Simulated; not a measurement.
Molecule: HBr$_{2}$ (charge -1, singlet). It need not be the lowest isomer of its formula. 
Structure (B3LYP-D3(BJ)/def2-TZVP minimum search):
SMILES: Br.[Br-]
```xyz
3

Br     0.0000     0.0000    -1.7252
H      0.0000     0.0000     0.0000
Br     0.0000     0.0000     1.7252
```
Charge -1, spin multiplicity 1.

Basis-set convergence of Hartree-Fock and CCSD(T) correlation energies (hartree) with the program. Valence correlation only, unless marked. No spin-orbit coupling. Frozen are the shells of the preceding noble gas and the d and f shells that filled before the atom's block. No relativistic terms. This anion needs diffuse functions, which these sets lack.

```
basis       functions        E(HF)  E(corr, CCSD(T))
----------  ---------  -----------  ----------------
def2-SVP           69  -5144.86325          -0.29108
def2-TZVPP        110  -5145.50392          -0.40330
def2-QZVPP        208          [?]               [?]
```

Task: Complete the blanks.

Result: 
- def2-QZVPP, E(HF): -5145.60375
- def2-QZVPP, E(corr, CCSD(T)): -0.44411
